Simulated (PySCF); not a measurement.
**Zero-point energy and free energy from harmonic frequencies**

System: propyne (C3H4), singlet, at the geometry optimised at the base level. Level: PBE0/6-31G*, frequencies (PySCF). Sums are taken with unrounded values, so a last digit can differ.

Electronic energy -116.498148 Eh; harmonic frequencies (cm⁻¹, unscaled): 348, 348, 621, 621, 971, 1068, 1068, 1439, 1505, 1505, 2267, 3067, 3142, 3142, 3514. At 298.15 K and 1 atm the ideal-gas enthalpy is -116.437132 Eh and the entropy 59.12 cal/(mol K).

Problem. Work out the zero-point energy, the thermal part of the enthalpy and the Gibbs energy.

Solution. The frequencies add up to 24625 cm⁻¹; half of that over 219474.6 cm⁻¹/Eh is 0.05610 Eh = 35.20 kcal/mol (the program: 35.20). H - E - ZPE = 3.08 kcal/mol comes from translation, rotation, pV and thermally filled vibrations (RT = 0.592 kcal/mol). TS = 298.15 × 59.12/1000 = 17.63 kcal/mol = 0.02809 Eh, so G = H - TS = -116.46522 Eh.
